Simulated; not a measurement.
Species: the potassium ion K9+. Configuration: [He] 2p6 3d2 (not the ground configuration).

Method: scalar-relativistic Kohn-Sham, exchange-only LDA, spin-unpolarised, spherical densities, point nucleus; computed with a radial shooting solver on a logarithmic mesh with Libxc functionals.

Energy parts (eV):
part                  energy
total             -14698.084
kinetic            14802.486
electron-nucleus  -32703.223
Hartree             3825.638
exchange            -622.984

Orbitals (lengths in bohr, moments of r in powers of bohr; r(90%) holds 90 % of the orbital's charge):
orbital	occ.	eigenvalue (eV)	r(90%)	<r>
1s	2	-3803.445	0.145	0.08104
2s	0	-593.2037	0.577	0.3728
2p	6	-527.5069	0.541	0.3308
3p	0	-180.3965	1.46	0.9858
3d	2	-154.0881	1.42	0.9270

The highest occupied level is 3d at -154.09 eV. The configuration is held as typed, so some empty levels lie below it. The density falls to 0.001 e/bohr^3 at r = 2.11 bohr.

Timing: the calculation behind this took 0.06 s (wall time) on one thread (processor not recorded).
